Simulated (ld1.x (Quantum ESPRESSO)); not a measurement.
PBEsol ultrasoft dataset for C (Z = 6), scalar-relativistic all-electron reference.

```json
{"Element": "carbon", "Generator": "ld1.x (Quantum ESPRESSO) 7.5", "Type": "ultrasoft", "Functional": "PBEsol", "Relativity": "scalar-relativistic", "Frozen core": "[He]", "Valence charge": "4", "Reference configuration": "2s2 2p0 (charge +2)", "Partial waves": "2s (bound): rcut 0.60, rcutus 0.80 bohr; 2s channel at -2.6 Ry: rcut 0.60, rcutus 0.80 bohr; 2p (bound, empty): rcut 1.70, rcutus 2.25 bohr; 2p channel at -1.85 Ry: rcut 1.70, rcutus 2.25 bohr; 3d channel at 0.4 Ry: rcut 1.65, rcutus 2.20 bohr; 3d channel at 1 Ry: rcut 1.65, rcutus 2.20 bohr", "Local potential": "all-electron potential smoothed inside 1.40 bohr (lloc = -1)", "Core correction": "Bessel-smoothed model core inside 0.50 bohr", "Augmentation charge": "PSQ, radius 0.60 bohr"}
```

All-electron outer shells of the reference configuration (PBEsol, scalar-relativistic, ld1.x):

```
shell  level (eV)  outermost node (bohr)  outermost maximum (bohr)
   2s      -40.18                   0.37                      1.13
   2p      -31.58                      –                      1.02
```

Q: Is a potential produced?

A: No. ld1.x (Quantum ESPRESSO) 7.5 stopped with "run_pseudo: Errors in PS-KS equation": the pseudo-atom solver did not find the valence states with the expected number of nodes, which is the usual sign of a ghost state. Before that it printed "Warning: n=1, l=0 expected 0 nodes, found 1".

Timing: the calculation behind this lasted 0.87 s of wall time on one thread (processor not recorded).
